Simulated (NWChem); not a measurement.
|  | SMILES | formula | geometry optimised at |
|---|---|---|---|
| A | [NH2][Be][Cl] | BeNH2Cl | PBE0/def2-SVP |
| B | [Cl][Ca][Cl] | CaCl2 | PBE0/def2-SVP |
| C | [Cl][Be][Cl] | BeCl2 | PBE0/def2-SVP |
| D | N[Se]Cl | NH2SeCl | PBE0/def2-SVP |

Question: Rank by vertical ionisation energy (ΔSCF), lowest first, as NWChem gives it at B3LYP/def2-SVP. Flexible species stand in one conformer each, which need not be the lowest.

Answer: D (8.95 eV), A (9.94 eV), B (10.15 eV), C (11.77 eV)
